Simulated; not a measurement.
The cluster Hg3O2. The state is a singlet with charge 0. Geometry PBE-D4/def2-SVP, basis def2-TZVP.

```
atom   x (Å)   y (Å)   z (Å)
 Hg1  -0.608  -1.271  -1.591
 Hg2  -0.620   0.566   0.860
 Hg3   2.077  -0.069  -0.446
  O4  -2.086  -0.357  -0.120
  O5   1.237   1.131   1.297
```

```json
{"run": "A", "HOMO (eV)": "-6.36", "LUMO (eV)": "-4.90"}
{"run": "B", "HOMO (eV)": "-5.76", "LUMO (eV)": "-5.13"}
{"run": "C", "HOMO (eV)": "-6.04", "LUMO (eV)": "-5.16"}
{"run": "D", "HOMO (eV)": "-6.67", "LUMO (eV)": "-4.79"}
{"run": "E", "HOMO (eV)": "-7.69", "LUMO (eV)": "-3.90"}
{"run": "F", "HOMO (eV)": "-6.72", "LUMO (eV)": "-4.56"}
```

In the def2 sets Hg takes a core potential; there is no spin–orbit coupling. B3LYP takes the VWN-RPA correlation. HSE06 is defined as in plane-wave codes, on full-range PBE exchange. Another isomer (singlet) lies 0.80 eV lower at PBE0-D4/def2-TZVP; other spin states weren't run for this one.

Q: The runs used B3LYP, CAM-B3LYP, HSE06, PBE, PBE0, r2SCAN. Estimate which is which.

A: A HSE06 (range-separated); B PBE (0 % exact exchange); C r2SCAN (0 % exact exchange); D B3LYP (20 % exact exchange); E CAM-B3LYP (range-separated); F PBE0 (25 % exact exchange). Exact exchange lowers occupied and raises empty levels; among semilocal functionals meta-GGAs tend to open the gap a little, and such runs are hard to tell apart. The gap grows from 0.63 eV (PBE) to 3.79 eV (CAM-B3LYP). The restricted singlet is unstable towards broken spin symmetry in Hartree–Fock (as tested in another run); at HSE06-D4/def2-TZVP, PBE-D4/def2-TZVP, r2SCAN-D4/def2-TZVP, B3LYP-D4/def2-TZVP and others this wasn't settled.

Run times: 6 timed runs behind this (inputs of 5 atoms) took 10 to 18 s of wall time each (median 12 s), on 4 threads of Intel Xeon at 2.5 GHz. Among them: PBE-D4/def2-TZVP single point, 10 s; B3LYP-D4/def2-TZVP single point, 12 s; r2SCAN-D4/def2-TZVP single point, 13 s; PBE0-D4/def2-TZVP single point, 18 s. Launch command: `dft run in.yaml --threads 4 --pin off --events-out ev --progress --plain --max-ram 4787MiB`. Each time covers all that its run computed. The hosts were shared, so the times are rough. The program was a development build.
